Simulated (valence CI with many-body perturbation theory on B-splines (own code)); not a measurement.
Values are calculated unless marked as measured or tabulated.
**Fr⁷²⁺: input, log and results**

Level of theory: configuration interaction combined with many-body perturbation theory (CI+MBPT): five valence electrons over a frozen Dirac-Fock core [Ne], a basis of 5 s, 5 p, 4 d, 2 f functions for each j, with the one-electron correlation potential Σ1 (screened to all orders), the two-electron term Σ2, the three-electron term Σ3, Breit, model QED; selected single and double excitations, second order for the rest, scaled by the run's own slope (own B-spline code, finite nucleus).

Command, and the settings that its task file holds:

```sh
python run_cv.py task.json out
```

```
atom Fr  Z=87  mass_number=223  rms_radius_fm=5.6951
core [Ne]
valence 3s2 3p3
avg = 1
basis = S
breit = 1
cap = 20000
capref = 1200
cscale = 1
de = 0.0
dress = 0
eps = 2e-08
extrap = 1
h = 0.27
hh = 1
l2 = 3
lcore = 6
maxit = 60
n2 = 5
natural = 1
nlev = 30
nno = [2, 2, 2, 1, 0]
nroot = 26
nsp = [3, 3, 2, 1, 0]
pt2 = 1
qed = 1
rpa = 1
s1 = 1
s2 = 1
s3 = 1
screen = 1
tol = 2e-05
whole = 1
```

It took 18 s on 1 thread of Arm Neoverse V1, on a shared host.

Log. The first blocks belong to the next ion, which gives the ionisation energy. Fields: 2J, parity (1 odd), roots, reference size, generating configurations, candidates as configurations/state functions, variational space P, stored matrix elements, Davidson steps; e2 is the range of second-order energies in hartree. The first line gives the box (bohr), its intervals, the orbitals and the steps of their self-consistent field. Window is the range of levels sought, series limit the energy at which the first omitted orbital would enter, core excitation an estimate of the first excitation out of the core, left out the lowest levels not solved, and shifts from estimates the range by which levels moved from their first estimate, all in cm⁻¹.

```
rmax 1.2 intervals 53 orbitals 27 references ['3s2 3p3', '3s2 3p2 3d', '3s 3p4', '3s2 3p 3d2', '3s 3p3 3d'] scf 3 t 0.7
2J=0 par=0 roots 2 ref 24 generators 6 cand 1533/2300 P 712/1046 nnz 0 it 0
2J=0 par=0 roots 2 ref 24 generators 8 cand 1065/1752 P 977/1461 nnz 0 it 4
   second order: generators 10 cand 800/1337 e2 -0.00001 -0.00000
reference levels 559, estimated 76, window 10683735 1/cm; series limit 47748715, core excitation 92984945
2J=3 par=1 roots 5 ref 66 generators 8 cand 2794/23433 P 968/3980 nnz 1.6e+06 it 5
2J=3 par=1 roots 5 ref 66 generators 17 cand 3439/31788 P 2292/13153 nnz 1.4e+07 it 7
   second order: generators 25 cand 3137/38772 e2 -0.00005 -0.00002
2J=3 par=0 roots 7 ref 71 generators 10 cand 3067/27331 P 913/4000 nnz 1.7e+06 it 5
2J=3 par=0 roots 7 ref 71 generators 18 cand 3340/31985 P 2552/15417 nnz 1.8e+07 it 7
   second order: generators 29 cand 3112/36040 e2 -0.00005 -0.00002
2J=5 par=0 roots 7 ref 74 generators 10 cand 3060/31490 P 906/4000 nnz 1.7e+06 it 6
2J=5 par=0 roots 7 ref 74 generators 20 cand 3633/42011 P 2520/16527 nnz 2.2e+07 it 9
   second order: generators 27 cand 2653/37185 e2 -0.00005 -0.00002
2J=5 par=1 roots 5 ref 65 generators 8 cand 3095/29724 P 845/3991 nnz 1.8e+06 it 5
2J=5 par=1 roots 5 ref 65 generators 18 cand 3665/41982 P 2477/16766 nnz 2.2e+07 it 8
   second order: generators 24 cand 3172/44444 e2 -0.00008 -0.00003
2J=1 par=1 roots 4 ref 41 generators 7 cand 2580/13242 P 1211/3994 nnz 1.5e+06 it 5
2J=1 par=1 roots 4 ref 41 generators 14 cand 2880/16074 P 2323/8823 nnz 5.8e+06 it 7
   second order: generators 22 cand 2778/20086 e2 -0.00003 -0.00002
2J=1 par=0 roots 5 ref 44 generators 9 cand 2854/15694 P 1258/3999 nnz 1.5e+06 it 5
2J=1 par=0 roots 5 ref 44 generators 19 cand 3271/19373 P 2579/10085 nnz 7.4e+06 it 8
   second order: generators 26 cand 2392/16182 e2 -0.00004 -0.00001
2J=7 par=0 roots 4 ref 54 generators 7 cand 2809/29774 P 795/3986 nnz 1.9e+06 it 5
2J=7 par=0 roots 4 ref 54 generators 13 cand 3364/36697 P 2070/14900 nnz 2e+07 it 5
   second order: generators 19 cand 2345/27762 e2 -0.00006 -0.00002
2J=9 par=0 roots 2 ref 34 generators 4 cand 1727/18613 P 856/3993 nnz 2e+06 it 4
2J=9 par=0 roots 2 ref 34 generators 11 cand 2887/26570 P 1676/9893 nnz 1e+07 it 5
   second order: generators 16 cand 2289/23077 e2 -0.00006 -0.00003
2J=7 par=1 roots 2 ref 51 generators 6 cand 2540/24958 P 808/3999 nnz 2e+06 it 4
2J=7 par=1 roots 2 ref 51 generators 10 cand 3235/35579 P 1907/13415 nnz 1.7e+07 it 5
   second order: generators 16 cand 2395/29059 e2 -0.00006 -0.00003
2J=9 par=1 roots 1 ref 28 generators 4 cand 1699/14562 P 793/3994 nnz 2.2e+06 it 4
2J=9 par=1 roots 1 ref 28 generators 5 cand 2194/21245 P 1183/6969 nnz 6e+06 it 5
   second order: generators 10 cand 2380/23272 e2 -0.00005 -0.00005
left out: unestimated 15644095, estimated 11928562, shifts from estimates -85 to 47
operators 0.4
```

The Davidson iterations converged.

The last digits are not significant, and no measured levels were compared; by estimate large intervals hold to a few tenths of a per cent, small ones and those within an open d or f shell to about a per cent.

- Valence energy: -1834.884 hartree
- Ionisation energy: 8954.8 eV (NIST: 8950 ± 70 eV (theoretical))
- Reference configurations for the orbitals: 3s2 3p3, 3s2 3p2 3d, 3s 3p4, 3s2 3p 3d2, 3s 3p3 3d
- Radial orbitals: 27
- Box radius: 1.155 bohr
- Largest variational space: 16766
- Lowest levels: (3s^2 3p1/2^2 3p3/2) J=3/2 0.0, (3s^2 3p1/2^2 3d3/2) J=3/2 283.3, (3s^2 3p1/2^2 3d5/2) J=5/2 472.5, (3s^2 3p1/2 3p3/2^2) J=3/2 765.2, (3s^2 3p1/2 3p3/2^2) J=5/2 779.0, (3s^2 3p1/2 3p3/2^2) J=1/2 798.2, (3s 3p1/2^2 3p3/2^2) J=5/2 993.5, (3s 3p1/2^2 3p3/2^2) J=3/2 1026.0, (3s 3p1/2^2 3p3/2^2) J=1/2 1031.7, (3s^2 3p1/2 3p3/2 3d3/2) J=5/2 [a] 1044.3, (3s^2 3p1/2 3p3/2 3d3/2) J=1/2 [a] 1049.0, (3s^2 3p1/2 3p3/2 3d3/2) J=3/2 [a] 1050.3, (3s^2 3p1/2 3p3/2 3d3/2) J=7/2 1059.1, (3s^2 3p1/2 3p3/2 3d3/2) J=5/2 [b] 1097.3 eV

Levels are named by their leading jj configuration (3d3/2^4 stands for four electrons in 3d with j = 3/2), which in mixed levels can hold well under half, so a name can repeat and another be missing. Letters in brackets count levels of one name in rising energy.
